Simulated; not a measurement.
Reactions of CH₆SeSi, SMILES `[SiH3]C[SeH]`.

Program: an electronic-structure code. Geometries: PBE0-D4/def2-TZVP. ΔE: electronic, gas phase. CBS: MP2 limit from def2 TZ/QZ plus the TZ coupled-cluster correction, frozen cores. This one scheme is used for every species. Functionals use def2-TZVPP. For Se outer-core shells are correlated without core-valence functions, which leaves a few kJ/mol of doubt a bond. Scalar relativity is left out up to krypton. Each species was taken in one conformer, which may not be the lowest. Close contacts that the SMILES don't draw, and that count in the energies: Se···B 2.35 Å in `CBC[SeH]`; Se···Al 2.75 Å in `[AlH2][BH]C[SeH]`.

```json
{"reaction": "`[SiH3]C[SeH]` + `O[SiH2]O` → `O[SiH](O)[SiH3]` + `C[SeH]`", "CCSD(T)/CBS(def2) (eV)": "0.10"}
{"reaction": "`[SiH3]C[SeH]` + `[SiH3]CS` → `[SiH3][SiH2]CS` + `C[SeH]`", "CCSD(T)/CBS(def2) (eV)": "-0.02"}
{"reaction": "`[SiH3]C[SeH]` + `[CH3][Zn][F]` → `[F][Zn][CH2][SeH]` + `C[SiH3]`", "CCSD(T)/CBS(def2) (eV)": "?"}
{"reaction": "`[SiH3]C[SeH]` + `CBC` → `CBC[SeH]` + `C[SiH3]`", "CCSD(T)/CBS(def2) (eV)": "-0.28"}
{"reaction": "`[SiH3]C[SeH]` + `SSS` → `[SiH3]CSSS` + H₂Se", "CCSD(T)/CBS(def2) (eV)": "-0.08"}
{"reaction": "`[SiH3]C[SeH]` + `OPO` → `OP(O)[SeH]` + `C[SiH3]`", "CCSD(T)/CBS(def2) (eV)": "?"}
{"reaction": "`[SiH3]C[SeH]` + `CC[BH][AlH2]` → `[AlH2][BH]C[SeH]` + `CC[SiH3]`", "CCSD(T)/CBS(def2) (eV)": "-0.24"}
```

(1) Fill in the missing values. (Estimate.)

Largest T1 diagnostic: 0.016, for `[CH3][Zn][F]`.

Answers

(1) The program gave: `[SiH3]C[SeH]` + `[CH3][Zn][F]` → `[F][Zn][CH2][SeH]` + `C[SiH3]`: +0.05 eV; `[SiH3]C[SeH]` + `OPO` → `OP(O)[SeH]` + `C[SiH3]`: -0.80 eV.

Wall times of runs on species here (3 to 12 atoms): PBE0-D4/def2-TZVPP single point (19 runs), 0.56 to 5.5 s each on 2 to 4 threads; PBE0-D4/def2-TZVP vibrational analysis (16 runs), 4.5 s to 3.8 min each on 2 to 4 threads, plus one NVIDIA H100 GPU for one of the runs. They ran on various AMD EPYC, Arm Neoverse and Intel Xeon processors (where recorded). Some hosts and some GPUs were shared, so the times are rough. The program was a development build.
